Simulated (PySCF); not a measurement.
I2Pb, singlet, geometry from GFN2-xTB (such geometries of metal compounds can be far from the true shape) (core potentials on I, Pb).

PySCF was given this input:
```python
from pyscf import gto, scf, dft

mol = gto.Mole()
mol.atom = '''
    Pb   -0.00852880   -0.00721361    0.96279553
    I     1.06067820   -1.86389256   -0.74947342
    I    -1.04748270    1.87505324   -0.74013476
'''
mol.basis = 'def2-sv(p)'
mol.ecp = {'I': 'def2-sv(p)', 'Pb': 'def2-sv(p)'}
mol.verbose = 5
mol.build()

mf = dft.RKS(mol)
mf.xc = 'tpss'
mf.kernel()
mf.analyze()
```

**Question.** Predict the nuclear repulsion energy from TPSS/def2-SV(P) (PySCF).

**Answer.** 289.2880 Eh

**Question.** Predict the HOMO energy from TPSS/def2-SV(P).

**Answer.** -6.28 eV

**Question.** What is the computed dipole moment (TPSS/def2-SV(P))?

**Answer.** 3.17 D

**Question.** Estimate the HOMO-LUMO gap that TPSS/def2-SV(P) returns for this input.

**Answer.** 2.61 eV

**Question.** Estimate the number of basis functions that TPSS/def2-SV(P) returns for this input.

**Answer.** 78

**Question.** Give the total energy at the level TPSS/def2-SV(P).

**Answer.** -788.1128 Eh
